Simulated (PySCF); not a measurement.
Calculation: B3LYP-D3(BJ)/def2-TZVP (PySCF). All species are isolated molecules in the gas phase. One relaxed conformer stands for a flexible species; it need not be the lowest. B3LYP has the VWN-RPA correlation part, as in Gaussian. 

Reference species (SMILES): `CC1(C)C=C1` (neutral, multiplicity 1).

The HOMO–LUMO gap comes out as 6.87 eV.

Changed species: `C#CCCC`.

Task: Give the shifts of the HOMO–LUMO gap.

Result: the HOMO–LUMO gap goes up by 1.23 eV, to 8.10 eV.
